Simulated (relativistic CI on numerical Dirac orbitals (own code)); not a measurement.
**One change at a time: Bh LIX**

Base calculation: Dirac-Coulomb-Breit CI, separate exchange-only KLI orbitals for each configuration, QED by a radiative potential, unscaled Slater integrals.

CI space (outside the closed core [Ar] 3d10): 4s²4p⁶4d¹⁰4f³, 4s²4p⁶4d⁹4f⁴, 4s²4p⁵4d¹⁰4f⁴, 4s²4p⁶4d¹⁰4f²5s, 4s²4p⁶4d¹⁰4f²5p, 4s²4p⁶4d¹⁰4f5s², 4s4p⁶4d¹⁰4f⁴, 4s²4p⁶4d⁹4f³5s, 4s²4p⁶4d¹⁰4f5s5p, 4s²4p⁶4d¹⁰4f²5d, 4s²4p⁶4d⁹4f²5s², 4s²4p⁶4d¹⁰4f²6s, 4s4p⁶4d¹⁰4f²5s². Levels of other configurations are missing.

Variants: (1) P86 correlation estimate; (2) QED terms removed; (3) one mean potential for all configurations. Shifts of the energy above 4s²4p⁶4d¹⁰4f³ ⁴I°9/2, in cm⁻¹, for the lowest level and the first level of each name with at least 55 % of one term (blank where a level changes its place among those of its configuration and J or its character, or is not in the variant):

```
                Level    Base  Δ(1)   Δ(2)  Δ(3)
 4s²4p⁶4d¹⁰4f³ ⁴I°9/2       0     0      0     0
4s²4p⁶4d¹⁰4f³ ⁴I°11/2  260355     0   -896  +104
4s²4p⁶4d¹⁰4f³ ²K°13/2  329232     0   -918   +56
 4s²4p⁶4d¹⁰4f³ ⁴F°5/2  332244    +1   -891   +34
 4s²4p⁶4d¹⁰4f³ ⁴G°7/2  373658    +1   -909    +4
 4s²4p⁶4d¹⁰4f³ ⁴D°1/2  395857    +1   -889   -22
4s²4p⁶4d¹⁰4f³ ⁴I°13/2  551292     0  -1768  +173
4s²4p⁶4d¹⁰4f³ ²H°11/2  605016     0  -1780  +128
 4s²4p⁶4d¹⁰4f³ ²D°5/2  643762    +1  -1789   +92
 4s²4p⁶4d¹⁰4f³ ²P°1/2  664731    +1  -1785   +70
4s²4p⁶4d¹⁰4f³ ²I°13/2  669055     0  -1785   +77
4s²4p⁶4d¹⁰4f³ ²L°17/2  677631    +1  -1789   +79
```

At this charge energies of transitions that change n are usually good to better than 1 %, and those within a shell (Δn = 0) to a few per cent.

Ionisation energy from the two ground configurations alone: base 3567.91 eV; P86 correlation estimate 3570.19 eV.

LS names give the leading component of a level, which can be under half, so a name can repeat, a term be missing and a line seem to break the LS rules.

Run times: 4 timed runs behind this needed 1.9 to 2.5 s of wall time each, on one thread (processor not recorded).
